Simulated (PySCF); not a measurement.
K, charge +1, singlet.

Input for PySCF:
```python
from pyscf import gto, scf, dft

mol = gto.Mole()
mol.atom = '''
    K     0.000000    0.000000    0.000000
'''
mol.basis = '6-31g*'
mol.charge = 1
mol.spin = 0
mol.verbose = 4
mol.build()

mf = dft.RKS(mol)
mf.xc = 'wb97x_v'
mf = mf.density_fit(auxbasis='def2-universal-jkfit')
mf.kernel()
```

Problem. Estimate the number of basis functions that DF-WB97X-V/6-31G* in PySCF returns for this input.

Solution. 22

Problem. What HOMO energy does DF-WB97X-V/6-31G* give?

Solution. -29.73 eV

Problem. Give the total energy at the level DF-WB97X-V/6-31G*.

Solution. -599.632392 Ha

Problem. Give the HOMO-LUMO gap at the level DF-WB97X-V/6-31G*.

Solution. 25.56 eV
